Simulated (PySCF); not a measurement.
Steps of a relaxation of Fr2(OH)2

Fr2(OH)2 (singlet). PySCF 2.14.0, RKS PBE, Fr CRENBL with ECP78, O def2-SVP, H def2-SVP; non-relativistic Hamiltonian with scalar-relativistic core potentials where named; density fitting; no spin-orbit coupling. Origin of the start: template. Columns: position (Å) and force (eV/Å). Energies are counted from the last step; some of the 7 steps are shown. Forces carry noise of the integration grid, about 0.01 to 0.03 eV/Å.

Run from Python with OMP_NUM_THREADS=2. Where DIIS fails, smearing, a level shift and second-order steps follow.
It took 31 s on 2 threads of Intel(R) Xeon(R) Platinum 8488C (Sapphire Rapids) (shared host), from the converged density of the start.

```xyz
6
step 0  E = 0.617 eV
Fr    0.0000    0.0000    2.3408     0.00    0.00   -1.11
Fr    0.0000    0.0000   -2.3408     0.00    0.00    1.11
O     2.0018    0.0000    0.0000    -1.40    0.00    0.00
H     2.9674    0.0000    0.0000     0.48    0.00    0.00
O    -2.0018    0.0000    0.0000     1.40    0.00    0.00
H    -2.9674    0.0000    0.0000    -0.48    0.00    0.00
```

```xyz
6
step 2  E = 0.175 eV
Fr    0.0000    0.0000    2.2271     0.00    0.00   -0.66
Fr    0.0000    0.0000   -2.2271     0.00    0.00    0.66
O     1.8192    0.0000    0.0000     0.87    0.00    0.00
H     2.8277    0.0000    0.0000    -1.41    0.00    0.00
O    -1.8192    0.0000    0.0000    -0.87    0.00    0.00
H    -2.8277    0.0000    0.0000     1.41    0.00    0.00
```

```xyz
6
step 4  E = 0.009 eV
Fr    0.0000    0.0000    2.1355     0.00    0.00    0.02
Fr    0.0000    0.0000   -2.1355     0.00    0.00   -0.02
O     1.7061    0.0000    0.0000     0.62    0.00    0.00
H     2.6956    0.0000    0.0000    -0.62    0.00    0.00
O    -1.7061    0.0000    0.0000    -0.62    0.00    0.00
H    -2.6956    0.0000    0.0000     0.62    0.00    0.00
```

Question: Where does the relaxation end?

Answer: It converges at step 6 in D2h:
```xyz
6
step 6  E = 0
Fr    0.0000    0.0000    2.1354
Fr    0.0000    0.0000   -2.1354
O     1.7083    0.0000    0.0000
H     2.6842    0.0000    0.0000
O    -1.7083    0.0000    0.0000
H    -2.6842    0.0000    0.0000
```

Question: How did the contacts change?

Answer: 
| contact | start (Å) | end (Å) |
| --- | --- | --- |
| Fr1–O3 (OH) | 3.080 | 2.735 |
| Fr1–O5 (OH) | 3.080 | 2.735 |
